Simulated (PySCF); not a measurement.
C₄H₉O₂Si, charge +1, singlet, geometry from GFN2-xTB (a state made from the parent by changing its charge), atoms displaced at random by about 0.03 Å a coordinate; HF/STO-3G, gradient in PySCF.

PySCF was given this input:
```python
from pyscf import gto, scf

mol = gto.M(
    atom='''
C    -2.81894875   -0.73691433    0.03878077
C    -1.53537949   -1.19762833    0.19041689
Si   -0.01767118   -0.08006815    0.05518797
O     1.44622139   -0.59605603    0.15752280
C     2.30256587   -1.65534857    0.29368211
O    -0.28689705    1.44096432   -0.27821048
C     0.28114261    2.70597474   -0.42441097
H    -3.06851253    0.41224395   -0.10805561
H    -3.64804398   -1.34615142    0.15787074
H    -1.38161861   -2.27289620    0.32989799
H     2.21340949   -2.14077643    1.30962499
H     3.39625962   -1.32131459    0.27193079
H     2.22740592   -2.43791788   -0.45443579
H     1.40658026    2.62600142   -0.34656168
H     0.06646884    3.03938773   -1.41203874
H    -0.11046409    3.39557437    0.33659617
''',
    basis='sto-3g',
    charge=1,
    verbose=4,
)

mf = scf.RHF(mol)
mf.conv_tol = 1e-4
mf.kernel()
g = mf.nuc_grad_method()
grad = g.kernel()
```

What the program printed (banner, timings and long lists left out):

```
PySCF version 2.14.0

[INPUT] verbose = 4
[INPUT] num. atoms = 16
[INPUT] num. electrons = 62
[INPUT] charge = 1
[INPUT] spin (= nelec alpha-beta = 2S) = 0
[INPUT] symmetry False subgroup None
[INPUT] Mole.unit = angstrom
[INPUT] Symbol           X                Y                Z      unit          X                Y                Z       unit  Magmom
[INPUT]  1 C     -2.818948750000  -0.736914330000   0.038780770000 AA   -5.327041096685  -1.392566260967   0.073285034200 Bohr   0.0
[INPUT]  2 C     -1.535379490000  -1.197628330000   0.190416890000 AA   -2.901446733374  -2.263189542720   0.359835771591 Bohr   0.0
[INPUT]  3 Si    -0.017671180000  -0.080068150000   0.055187970000 AA   -0.033393690498  -0.151306874801   0.104290148671 Bohr   0.0
[INPUT]  4 O      1.446221390000  -0.596056030000   0.157522800000 AA    2.732962342588  -1.126382651596   0.297674950375 Bohr   0.0
[INPUT]  5 C      2.302565870000  -1.655348570000   0.293682110000 AA    4.351218878071  -3.128155437990   0.554978755584 Bohr   0.0
[INPUT]  6 O     -0.286897050000   1.440964320000  -0.278210480000 AA   -0.542156850446   2.723027920070  -0.525741612184 Bohr   0.0
[INPUT]  7 C      0.281142610000   2.705974740000  -0.424410970000 AA    0.531282534845   5.113551158591  -0.802020497561 Bohr   0.0
[INPUT]  8 H     -3.068512530000   0.412243950000  -0.108055610000 AA   -5.798648291496   0.779028162009  -0.204195509123 Bohr   0.0
[INPUT]  9 H     -3.648043980000  -1.346151420000   0.157870740000 AA   -6.893804012568  -2.543857505994   0.298332461682 Bohr   0.0
[INPUT] 10 H     -1.381618610000  -2.272896200000   0.329897990000 AA   -2.610880781502  -4.295151327565   0.623416850145 Bohr   0.0
[INPUT] 11 H      2.213409490000  -2.140776430000   1.309624990000 AA    4.182737737613  -4.045481146624   2.474832556986 Bohr   0.0
[INPUT] 12 H      3.396259620000  -1.321314590000   0.271930790000 AA    6.418000529719  -2.496922699492   0.513874717937 Bohr   0.0
[INPUT] 13 H      2.227405920000  -2.437917880000  -0.454435790000 AA    4.209187157035  -4.606997107380  -0.858759184300 Bohr   0.0
[INPUT] 14 H      1.406580260000   2.626001420000  -0.346561680000 AA    2.658051463620   4.962423486519  -0.654906660469 Bohr   0.0
[INPUT] 15 H      0.066468840000   3.039387730000  -1.412038740000 AA    0.125607903418   5.743610396064  -2.668366495876 Bohr   0.0
[INPUT] 16 H     -0.110464090000   3.395574370000   0.336596170000 AA   -0.208746876699   6.416705594893   0.636074575878 Bohr   0.0

nuclear repulsion = 369.820027017117
number of shells = 32
number of NR pGTOs = 144
number of NR cGTOs = 48
basis = sto-3g
ecp = {}

******** <class 'pyscf.scf.hf.RHF'> ********
method = RHF
initial guess = minao
damping factor = 0
level_shift factor = 0
DIIS = <class 'pyscf.scf.diis.CDIIS'>
diis_start_cycle = 1
diis_space = 8
diis_damp = 0
SCF conv_tol = 0.0001
SCF conv_tol_grad = None
SCF max_cycles = 50
direct_scf = True
direct_scf_tol = 1e-13
Set gradient conv threshold to 0.01
Initial guess from minao.
init E= -589.152486244669
  HOMO = -0.263857765930066  LUMO = 0.0408271883322292  gap/eV = 8.29090
cycle= 1 E= -587.831887298055  delta_E= 1.32  |g|= 0.549  |ddm|= 4.91
  HOMO = -0.473463684391147  LUMO = -0.0224903853368896  gap/eV = 12.27161
cycle= 2 E= -587.93444644909  delta_E= -0.103  |g|= 0.195  |ddm|= 0.994
  HOMO = -0.506408038721411  LUMO = -0.0133825246998528  gap/eV = 13.41591
cycle= 3 E= -587.945980709167  delta_E= -0.0115  |g|= 0.0387  |ddm|= 0.279
  HOMO = -0.51009826871683  LUMO = -0.00915646003557657  gap/eV = 13.63132
cycle= 4 E= -587.946642307575  delta_E= -0.000662  |g|= 0.0165  |ddm|= 0.0811
  HOMO = -0.508889239703899  LUMO = -0.00838778596924783  gap/eV = 13.61934
cycle= 5 E= -587.946725123235  delta_E= -8.28e-05  |g|= 0.00204  |ddm|= 0.0223
  HOMO = -0.508822791207181  LUMO = -0.00859870385372119  gap/eV = 13.61179
Extra cycle  E= -587.946728411017  delta_E= -3.29e-06  |g|= 0.00117  |ddm|= 0.0045
converged SCF energy = -587.946728411017

******** <class 'pyscf.grad.rhf.Gradients'> for <class 'pyscf.scf.hf.RHF'> ********
unit = Eh/Bohr
--------------- RHF gradients ---------------
         x                y                z
0 C    -0.1013415528    -0.0869911945    -0.0048153611
1 C     0.0458651427    -0.0322690770     0.0158829063
2 Si     0.0301793905     0.0131106597     0.0029456796
3 O     0.0213864124    -0.0527250944     0.0131019097
4 C    -0.0730674467     0.0396480286    -0.0511249313
5 O     0.0273204416     0.0512228574    -0.0119903670
6 C    -0.0645477522     0.0066481780    -0.0216784053
7 H    -0.0163552545     0.0687358618    -0.0060040641
8 H     0.0421591876     0.0370488996    -0.0013292067
9 H    -0.0040672265    -0.0125630105    -0.0013217487
10 H     0.0062401854    -0.0089171576     0.0237865989
11 H     0.0383333711     0.0001195716     0.0049687062
12 H     0.0120641250     0.0033098570     0.0109234545
13 H     0.0263887270    -0.0103193635    -0.0026356068
14 H     0.0103877268    -0.0172147521     0.0254877147
15 H    -0.0009454775     0.0011557359     0.0038027212
----------------------------------------------
```
